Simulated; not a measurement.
Polarisability of the dubnium ion Db2+, [Rn] 5f14 6d2 7s1, at imaginary frequency. All-electron calculation, scalar-relativistic Kohn-Sham, LB94 model potential, spin-polarised, spherical densities, finite nucleus; open shells are filled with parallel spins first (spin-orbit coupling, left out, can overturn this in heavy ions); Fermi nuclear charge, rms radius 5.96 fm (estimated from 0.836 A^(1/3) + 0.57 fm). Program: a radial shooting solver on a logarithmic mesh with Libxc functionals. Response by self-consistent Sternheimer equations with the Hartree and adiabatic LDA kernel, the relativistic mass of each level held fixed and spin-orbit coupling left out.

| w (hartree) | alpha1(iw) (bohr^3) |
|---|---|
| 0.00266 | 20.65 |
| 0.0143 | 20.62 |
| 0.0360 | 20.47 |
| 0.0697 | 19.98 |
| 0.118 | 18.88 |
| 0.186 | 16.92 |
| 0.280 | 14.17 |
| 0.413 | 11.10 |
| 0.605 | 8.247 |
| 0.892 | 5.867 |
| 1.35 | 3.961 |
| 2.12 | 2.453 |
| 3.59 | 1.312 |
| 6.94 | 0.5338 |
| 17.5 | 0.1231 |

Static values: alpha1 = 20.65 bohr^3 (3.061 angstrom^3; uncoupled 33.13). C6 = 163.3, triple-dipole C9 = 2218 atomic units. One-pole (London) frequency 4 C6 / (3 alpha1^2) = 0.510 hartree, against 0.923 for minus the highest occupied eigenvalue.

Time and hardware: the run behind this took 2.6 s on one thread (processor not recorded).
